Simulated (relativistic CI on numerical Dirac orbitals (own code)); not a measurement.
# Electric-dipole lines of Ac VI

Calculated at this level of theory: Dirac-Coulomb-Breit CI, KLI orbitals optimised for each configuration, a model potential for QED, valence Slater integrals scaled by 0.85, P86 correlation energy added to each configuration (own radial code, finite nucleus).

CI space (outside the closed core [Xe] 4f14 5d10): 6s2 6p4, 6s 6p5, 6s2 6p3 6d, 6s2 6p3 5f, 6p6, 6s2 6p3 6f, 6s 6p4 6d, 6s2 6p3 7s, 6s2 6p3 6g, 6s2 6p2 5f 6d, 6s2 6p3 7p, 6s 6p4 6f, 6s2 6p2 6d2, 6s2 6p 6d3, 6s2 6p 5f 6d2, 6s2 6p 6d2 6f, 6s 6p2 6d3, 6s2 6p 6d2 7s. Double excitations out of closed p, d and f shells are left out; levels of such configurations are missing from the list, as are those of other unlisted configurations, and high levels can miss mixing partners. These lack a partner that the ground configuration has and come out too high: 6s2 6p3 6g, 6s2 6p3 7p, 6s 6p4 6f.

```
λ vac (Å)                  Lower                      Upper   A (s⁻¹)  log gf  S velocity/length
   366.04       6s2 6p4 3P_2 [1]      6s2 6p3 6d 1F°_3 [71]  7.24e+09    0.01               0.88
   367.45       6s2 6p4 3P_2 [1]      6s2 6p3 6d 3P°_1 [70]  6.16e+10    0.57               0.87
   373.81       6s2 6p4 3P_1 [3]     6s2 6p3 6d 3P°_1 [106]  4.09e+10    0.41               0.89
   375.22       6s2 6p4 3P_2 [1]      6s2 6p3 6d 3D°_2 [68]  2.42e+10    0.41               0.88
   375.64       6s2 6p4 3P_1 [3]     6s2 6p3 6d 3D°_2 [102]  2.41e+10    0.41               0.88
   376.09       6s2 6p4 3P_1 [3]     6s2 6p3 6d 3P°_0 [101]  9.07e+10    0.28               0.88
   382.50       6s2 6p4 1S_0 [2]      6s2 6p3 6d 3D°_1 [72]  6.44e+10    0.63               0.89
   383.04       6s2 6p4 3P_2 [1]      6s2 6p3 6d 1D°_2 [65]  5.20e+10    0.76               0.88
   383.80       6s2 6p4 1D_2 [4]     6s2 6p3 6d 3P°_1 [106]  4.53e+10    0.48               0.84
   385.36       6s2 6p4 1D_2 [4]     6s2 6p3 6d 1F°_3 [104]  5.44e+10    0.93               0.88
   385.72       6s2 6p4 1D_2 [4]     6s2 6p3 6d 3D°_2 [102]  2.65e+10    0.47               0.87
   389.55       6s2 6p4 3P_2 [1]      6s2 6p3 6d 3D°_3 [63]  5.81e+10    0.97               0.89
   391.31       6s2 6p4 3P_2 [1]      6s2 6p3 6d 3S°_1 [62]  2.82e+10    0.29               0.87
   428.09       6s2 6p4 1D_2 [4]      6s2 6p3 7s 3P°_1 [93]  3.11e+10    0.41               0.76
   436.62       6s2 6p4 1D_2 [4]      6s2 6p3 7s 3P°_1 [90]  1.26e+10    0.03               0.85
   438.13       6s2 6p4 3P_0 [5]     6s2 6p3 7s 1P°_1 [151]  5.08e+10    0.64               0.79
   444.03       6s2 6p4 3P_2 [1]      6s2 6p3 7s 3S°_1 [43]  1.51e+10    0.13               0.71
   444.54       6s2 6p4 1D_2 [4]      6s2 6p3 7s 1D°_2 [88]  3.15e+10    0.67               0.74
   449.47       6s2 6p4 3P_1 [3]      6s2 6p3 7s 3S°_1 [79]  2.27e+10    0.31               0.75
   451.39       6s2 6p4 3P_1 [3]      6s2 6p3 6d 3P°_2 [77]  4.32e+10    0.82               0.83
   455.08       6s2 6p4 3P_2 [1]      6s2 6p3 7s 3P°_2 [38]  7.88e+09    0.09               0.72
   460.29       6s2 6p4 3P_0 [5]     6s2 6p3 6d 1P°_1 [137]  2.72e+10    0.41               0.91
   466.03       6s2 6p4 1D_2 [4]      6s2 6p3 6d 3P°_2 [77]  1.29e+10    0.32               0.85
   483.23       6s2 6p4 3P_1 [3]      6s2 6p3 6d 3D°_2 [68]  6.80e+09    0.08               0.91
   483.33       6s2 6p4 3P_2 [1]          6s 6p5 3P°_2 [26]  4.93e+09   -0.06               0.89
   483.87       6s2 6p4 1D_2 [4]      6s2 6p3 6d 1F°_3 [71]  2.31e+10    0.75               0.89
   490.74  6s2 6p3 6d 3F°_4 [19]       6s 6p4 6d 5D_4 [195]  7.68e+09    0.40               0.65
   491.13  6s2 6p3 6d 5D°_3 [16]       6s 6p4 6d 5F_4 [177]  2.48e+10    0.91               0.71
   499.12       6s2 6p4 3P_2 [1]      6s2 6p3 6d 3D°_3 [21]  1.75e+10    0.66               0.88
   500.05       6s2 6p4 1D_2 [4]      6s2 6p3 6d 3D°_2 [68]  5.19e+09   -0.01               0.92
   515.08  6s2 6p3 6d 3F°_2 [14]       6s 6p4 6d 5D_3 [155]  8.12e+09    0.35               0.73
   519.64   6s2 6p3 5f 3D_3 [11]  6s2 6p2 5f 6d 3G°_3 [134]  6.31e+09    0.25               0.71
   521.23    6s2 6p3 5f 3G_3 [6]  6s2 6p2 5f 6d 3D°_3 [117]  4.15e+09    0.07               0.72
   522.01    6s2 6p3 5f 5F_4 [7]  6s2 6p2 5f 6d 3G°_5 [123]  6.03e+09    0.43               0.81
   531.02    6s2 6p3 5f 3G_3 [6]  6s2 6p2 5f 6d 5H°_4 [112]  5.55e+09    0.32               0.80
   531.68   6s2 6p3 5f 3F_4 [12]  6s2 6p2 5f 6d 3I°_5 [141]  7.16e+09    0.52               1.01
   532.06  6s2 6p3 6d 3F°_4 [19]       6s 6p4 6d 5F_5 [160]  5.40e+09    0.40               0.63
   538.04  6s2 6p3 6d 3D°_3 [21]       6s 6p4 6d 5D_4 [195]  7.57e+09    0.47               0.78
   545.23   6s2 6p3 5f 5F_5 [10]  6s2 6p2 5f 6d 3H°_6 [115]  9.70e+09    0.75               0.83
   547.00   6s2 6p3 5f 3D_3 [11]  6s2 6p2 5f 6d 3F°_4 [116]  4.58e+09    0.27               0.85
   564.37    6s2 6p3 5f 5F_4 [7]  6s2 6p2 5f 6d 5I°_5 [107]  2.70e+09    0.15               0.88
   590.95  6s2 6p3 6d 3F°_2 [14]      6s2 6p3 6f 3F_3 [124]  5.02e+09    0.27               0.79
   606.12  6s2 6p3 6d 5D°_3 [16]      6s2 6p3 6f 3F_4 [122]  4.11e+09    0.31               0.76
   613.01  6s2 6p3 6d 3F°_4 [19]      6s2 6p3 6f 3G_5 [131]  1.01e+10    0.80               0.77
   977.35  6s2 6p3 6d 3F°_4 [19]       6s2 6p3 7p 3D_3 [80]  2.68e+09    0.43               0.62
```

Terms are leading LS components. Brackets give the number of a level in order of energy, since labels repeat. The list gives strong lines, with weight on those to low levels, among the lowest 200 of 2377 levels, so that lines to higher ones, which can be the strongest, are missing. Levels whose partners in the same complex of configurations lie outside the list can be far off, and so can their lines. Rates are taken at the computed energies, electric ones in the length gauge. A velocity-to-length ratio far from 1 marks an uncertain rate.

At this charge configurations can still be misplaced by up to about 7 % of their energy. Levels and lines within the n = 5 or 6 shells can be off by up to 10 % or somewhat more, and those that change n by about 2 %, since core polarisation is missing. Levels that differ in their count of f electrons can be misplaced by several ten thousand cm⁻¹, since the correlation energy of f electrons is missing or only estimated; rates across such gaps can be off by orders of magnitude.

LS names give the leading component of a level, which can be under half, so a name can repeat, a term be missing and a line seem to break the LS rules.

Time and hardware: the run behind this took 2.1 s (wall time) on one thread of Intel Xeon 6975P-C (Granite Rapids). The host was shared with other jobs, which can slow a run.
